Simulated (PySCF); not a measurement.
In(Me)3(NH3) cation (C3H12InN), SMILES N.[CH3][In]([CH3])[CH3] (of its parts, which are bonded in the computed structure), charge +1, multiplicity 2.

Coordinates come from a B3LYP-D3(BJ)/def2-SVP optimisation. The multiplicity is an assumed one; other spin states were not compared. The isomer is the one that the SMILES or the coordinates give; other isomers of the formula were not compared. The def2 effective core potentials stand for the cores of In; spin–orbit coupling is left out.

All values below come from TDA-PBE0/def2-SVPD in PySCF.

Vertical excitations. Gas-phase values at a fixed geometry.

```json
[
 {"state": "root 1", "energy (eV)": "2.88", "λ (nm)": "430", "f": "0.020", "main pairs": "β HOMO→LUMO 97 %"},
 {"state": "root 2", "energy (eV)": "4.33", "λ (nm)": "287", "f": "0.037", "main pairs": "β HOMO−1→LUMO 97 %"},
 {"state": "root 3", "energy (eV)": "5.48", "λ (nm)": "226", "f": "0.000", "main pairs": "α HOMO−1→LUMO 34 %, α HOMO−1→LUMO+1 6 %, β HOMO→LUMO+1 38 %, β HOMO→LUMO+2 10 %"},
 {"state": "root 4", "energy (eV)": "5.81", "λ (nm)": "213", "f": "0.000", "main pairs": "β HOMO−8→LUMO 37 %, β HOMO−7→LUMO 33 %, β HOMO−2→LUMO 11 %, β HOMO−3→LUMO 10 %"},
 {"state": "root 5", "energy (eV)": "5.82", "λ (nm)": "213", "f": "0.000", "main pairs": "β HOMO−7→LUMO 42 %, β HOMO−8→LUMO 30 %, β HOMO−6→LUMO 9 %"},
 {"state": "root 6", "energy (eV)": "6.11", "λ (nm)": "203", "f": "0.000", "main pairs": "β HOMO−2→LUMO 53 %, β HOMO−3→LUMO 42 %"}
]
```
Unrestricted roots are not spin-pure.
